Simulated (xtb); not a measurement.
Here is a job for xtb.
```
$ xtb mol.xyz --gfn 2 --chrg 1 --alpb acetone --json

# file mol.xyz
7

C     -2.42900369     0.24866620     0.38758875
C     -1.14988099     0.83954199     0.18224181
I      0.58482485    -0.16816691    -0.09313251
H     -2.87247593     0.65057255     1.31520697
H     -3.13960746     0.64769703    -0.35705114
H     -2.44692986    -0.83977085     0.39232395
H     -1.06339554     1.92509834     0.16655971
```

Question: What does this run give for the partial charges in atom order, total energy?

Answer: 
```json
{
 "partial_charges_in_atom_order": "C1 -0.17, C2 0.11, I3 0.18, H4 0.26, H5 0.26, H6 0.17, H7 0.21",
 "total_energy": "-9.6865 Eh"
}
```
